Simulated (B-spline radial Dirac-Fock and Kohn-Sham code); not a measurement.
Calculated with a radial atomic solver, using Dirac-Fock energy differences between relaxed states, corrected for Breit and QED terms. Free atoms and ions in their tabulated ground configurations, energies from the vacuum level.

Q: Order these levels by binding energy, lowest first.
A. Te⁷⁺ 2p3/2
B. Np⁷⁺ 3p3/2
C. In⁴⁺ 2s
D. No²⁺ 3s
E. At²⁺ 3p3/2
F. Ba 2s

A: E (3444.2 eV), C (4305.5 eV), A (4457.2 eV), B (4548.3 eV), F (6003.8 eV), D (7704.0 eV).

Q: Order these levels by binding energy, lowest first.
A. Au²⁺ 3s
B. Db⁵⁺ 4s
C. Hf⁵⁺ 3d5/2
D. Pd⁴⁺ 2p1/2
E. W⁶⁺ 3d5/2
F. Re⁶⁺ 3p3/2

A: C (1741.1 eV), E (1898.0 eV), B (2418.1 eV), F (2465.3 eV), D (3403.7 eV), A (3464.5 eV).

Q: Order these levels by binding energy, lowest first.
A. Lv 3s
B. Mt⁷⁺ 3p1/2
C. Os⁴⁺ 2p1/2
D. Tm⁴⁺ 2s
E. Hs⁷⁺ 3s
F. Po⁴⁺ 2p3/2

A: B (9194.5 eV), E (9395.6 eV), D (10183.5 eV), A (11938.5 eV), C (12446.8 eV), F (13861.2 eV).

Q: Order these levels by binding energy, lowest first.
A. Nd⁷⁺ 1s
B. La²⁺ 1s
C. Pr³⁺ 1s
D. Sb⁷⁺ 1s
E. Te⁴⁺ 1s
F. Hf⁴⁺ 1s

A: D (30612.3 eV), E (31869.2 eV), B (38950.0 eV), C (42024.1 eV), A (43682.6 eV), F (65391.4 eV).

Q: Order these levels by binding energy, lowest first.
A. Hs⁵⁺ 2s
B. Rg 2p1/2
C. Fm²⁺ 2s
D. Tb⁺ 1s
E. Pm⁺ 1s
F. Er²⁺ 1s

A: C (27604.1 eV), A (34831.9 eV), B (36810.8 eV), E (45193.7 eV), D (52003.5 eV), F (57498.0 eV).
